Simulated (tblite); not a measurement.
Record of a relaxation.

Compound: C5H12SSi.
Bonds: C1–Si2, Si2–S3, S3–C4, C4–C5, C4–C6, C6–C7, C4–C7. Hydrogens: H8, H9, H10 on C1; H11, H12 on Si2; H13, H14, H15 on C5; H16, H17 on C6; H18, H19 on C7.

Computed with GFN2-xTB (tblite), gas phase: L-BFGS steps from a force-field or distance-geometry start until the largest atomic force falls under 0.01 eV/Å. 4 of its 51 geometries are shown.

Step 0: E = -593.1089 eV, largest atomic force 1.266 eV/Å
```
atom  x, y, z in Å  |  force x, y, z in eV/Å
C1      3.533    0.029    0.048    0.658   0.020   0.550
Si2     1.819    0.108   -0.666   -0.731  -0.050  -0.660
S3      0.405   -0.272    0.917    0.665   0.025   0.348
C4     -1.186   -0.150    0.142   -1.242   0.238  -0.056
C5     -1.587   -1.368   -0.650   -0.297  -0.029  -0.474
C6     -2.285    0.522    0.948    0.442   0.259   0.200
C7     -1.714    1.202   -0.267   -0.072  -0.263   0.269
H8      4.284    0.221   -0.719   -0.136  -0.048   0.130
H9      3.741   -0.952    0.488   -0.009   0.273  -0.090
H10     3.661    0.783    0.836    0.027  -0.277  -0.219
H11     1.641   -0.930   -1.711   -0.001   0.233   0.217
H12     1.544    1.438   -1.237   -0.033  -0.172   0.075
H13    -0.931   -1.504   -1.510    0.098  -0.005   0.024
H14    -1.548   -2.275   -0.048    0.054   0.123   0.084
H15    -2.610   -1.262   -1.043    0.304   0.021   0.214
H16    -3.291    0.131    0.902    0.108  -0.091  -0.058
H17    -2.039    0.947    1.924   -0.001  -0.223  -0.382
H18    -1.106    2.076   -0.104    0.135   0.006  -0.016
H19    -2.342    1.265   -1.140    0.034  -0.039  -0.155
```

Step 17: E = -593.1799 eV, largest atomic force 0.057 eV/Å
```
atom  x, y, z in Å  |  force x, y, z in eV/Å
C1      3.509    0.032    0.062   -0.016   0.006  -0.010
Si2     1.774    0.111   -0.679   -0.025  -0.008  -0.029
S3      0.418   -0.258    0.944   -0.024  -0.026   0.000
C4     -1.210   -0.155    0.146   -0.024  -0.018  -0.001
C5     -1.570   -1.369   -0.670    0.001  -0.002   0.010
C6     -2.268    0.537    0.953    0.017  -0.033  -0.014
C7     -1.696    1.200   -0.267   -0.031   0.029   0.038
H8      4.255    0.216   -0.703    0.008   0.007  -0.023
H9      3.709   -0.943    0.495   -0.010  -0.019   0.008
H10     3.643    0.771    0.845   -0.009   0.024   0.023
H11     1.583   -0.912   -1.706    0.004  -0.037  -0.008
H12     1.455    1.417   -1.252    0.005   0.035   0.012
H13    -0.891   -1.487   -1.514   -0.007   0.011   0.031
H14    -1.513   -2.265   -0.052    0.020   0.016  -0.010
H15    -2.586   -1.278   -1.053    0.021   0.009   0.007
H16    -3.275    0.145    0.913    0.038   0.027  -0.013
H17    -1.988    0.924    1.921   -0.012   0.010  -0.042
H18    -1.047    2.050   -0.122    0.023   0.003   0.018
H19    -2.312    1.273   -1.152    0.022  -0.033   0.004
```

Step 33: E = -593.1825 eV, largest atomic force 0.017 eV/Å
```
atom  x, y, z in Å  |  force x, y, z in eV/Å
C1      3.488    0.036    0.057    0.000   0.001   0.002
Si2     1.754    0.105   -0.686    0.001  -0.002  -0.004
S3      0.419   -0.280    0.951    0.001   0.000  -0.011
C4     -1.205   -0.159    0.154   -0.005  -0.009   0.007
C5     -1.561   -1.370   -0.668    0.000   0.007   0.005
C6     -2.263    0.541    0.952    0.000   0.001  -0.007
C7     -1.677    1.200   -0.262    0.010  -0.009  -0.005
H8      4.238    0.222   -0.705   -0.002   0.004  -0.006
H9      3.687   -0.938    0.494    0.009  -0.002   0.005
H10     3.612    0.778    0.840    0.007   0.005   0.006
H11     1.573   -0.924   -1.712   -0.005   0.005   0.004
H12     1.433    1.419   -1.243   -0.008  -0.008   0.001
H13    -0.878   -1.475   -1.510   -0.015  -0.006   0.006
H14    -1.495   -2.269   -0.056   -0.001   0.012  -0.010
H15    -2.576   -1.282   -1.051    0.009  -0.001   0.007
H16    -3.272    0.159    0.903    0.003   0.007  -0.010
H17    -1.989    0.931    1.920   -0.002  -0.001  -0.008
H18    -1.020    2.044   -0.112    0.001  -0.005   0.013
H19    -2.279    1.270   -1.157   -0.003   0.002   0.007
```

Step 50: E = -593.1832 eV, largest atomic force 0.010 eV/Å
```
atom  x, y, z in Å  |  force x, y, z in eV/Å
C1      3.488    0.046    0.055   -0.003   0.000  -0.001
Si2     1.750    0.097   -0.681   -0.006  -0.003   0.001
S3      0.418   -0.301    0.957   -0.005   0.005  -0.003
C4     -1.203   -0.165    0.157   -0.005  -0.007  -0.005
C5     -1.568   -1.372   -0.667    0.001  -0.005  -0.004
C6     -2.263    0.542    0.945    0.003  -0.005   0.004
C7     -1.658    1.201   -0.259    0.003  -0.005  -0.002
H8      4.232    0.235   -0.712   -0.004   0.002  -0.004
H9      3.698   -0.925    0.493    0.006   0.000   0.003
H10     3.612    0.792    0.834   -0.001   0.002   0.001
H11     1.570   -0.931   -1.706    0.007   0.000   0.004
H12     1.411    1.407   -1.237    0.002  -0.003   0.003
H13    -0.895   -1.478   -1.516    0.000   0.005  -0.003
H14    -1.496   -2.271   -0.057   -0.006   0.000  -0.001
H15    -2.587   -1.283   -1.039    0.004   0.004   0.001
H16    -3.275    0.169    0.880   -0.001   0.002   0.002
H17    -2.000    0.927    1.918    0.006   0.007   0.003
H18    -0.994    2.036   -0.096    0.001   0.000   0.001
H19    -2.250    1.283   -1.159   -0.001   0.000   0.000
```

**Question.** Summarise the path.

**Answer.** The energy falls by 7.17 kJ/mol from step 0 to step 50; nine tenths of that is first reached at step 12. It falls at every step. The largest force goes from 1.266 to 0.010 eV/Å. Among the bonds S3–C4 changes most, from 1.774 to 1.813 Å; the atoms move by 0.065 Å rms after alignment.

The cost below is that of the whole relaxation. On an Arm Neoverse N1 with one thread, shared host with 64 logical CPUs at a one-minute load of 60, this took 0.67 s of wall time.
